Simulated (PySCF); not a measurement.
Isomers of C3H10FPSi2. Theory: TDDFT B3LYP/def2-SVPD, vertical, gas phase, core orbitals frozen in the response (PySCF). Geometries: GFN2-xTB; one conformer of each isolated species. Triplets are in the Tamm–Dancoff approximation.

A. `C=C(C)[Si@H](F)[SiH2]P`
B. `C=CC[Si@@H](F)[SiH2]P`
C. `[SiH2](P)[Si@@H](C1CC1)F`

Lowest singlet levels (six at most, fewer where fewer were computed) with oscillator strengths:

1. 234 nm (f 0.177); 208 nm (f 0.003); 201 nm (f 0.008); 195 nm (f 0.105); 191 nm (f 0.007); 190 nm (f 0.032); T1 4.59 eV
2. 239 nm (f 0.014); 228 nm (f 0.037); 208 nm (f 0.001); 201 nm (f 0.006); 199 nm (f 0.005); 194 nm (f 0.008); T1 4.22 eV
3. 230 nm (f 0.018); 220 nm (f 0.058); 215 nm (f 0.003); 206 nm (f 0.070); 197 nm (f 0.023); 193 nm (f 0.012); T1 4.21 eV

Problem. Match each spectrum to its molecule.

Solution. 1 = C, 2 = B, 3 = A.
- A: S1 at 5.40 eV, HOMO→LUMO (92%); Löwdin shares by element: HOMO phosphorus 65%, silicon 15% or more, hydrogen 14% or more; LUMO silicon 39%, carbon 28% or more (atoms not listed hold the other 33%); HOMO -7.33 and LUMO -1.10 eV.
- B: S1 at 5.18 eV, HOMO→LUMO (96%); Löwdin shares by element: HOMO carbon 73%, silicon 7% or more (atoms not listed hold the other 20%); LUMO silicon 45%, phosphorus 9%, hydrogen 7% or more (atoms not listed hold the other 39%); HOMO -7.08 and LUMO -1.10 eV.
- C: S1 at 5.30 eV, HOMO→LUMO (94%); Löwdin shares by element: HOMO phosphorus 49%, silicon 26%, hydrogen 5% or more (atoms not listed hold the other 19%); LUMO silicon 51%, phosphorus 16%, hydrogen 7% or more (atoms not listed hold the other 26%); HOMO -7.07 and LUMO -1.09 eV.
A and C have S1 within 0.11 eV of each other; their strongest listed levels stand at 6.02 eV (f 0.070) and 5.30 eV (f 0.177).
B and C have S1 within 0.12 eV of each other; their strongest listed levels stand at 5.45 eV (f 0.037) and 5.30 eV (f 0.177).

Timing: 3 timed runs behind this (TDDFT B3LYP/def2-SVPD; inputs of 17 atoms) took 40 to 44 s of wall time each, on one thread of Arm Neoverse V2 or Intel Xeon Platinum 8488C. The hosts were shared with other jobs.
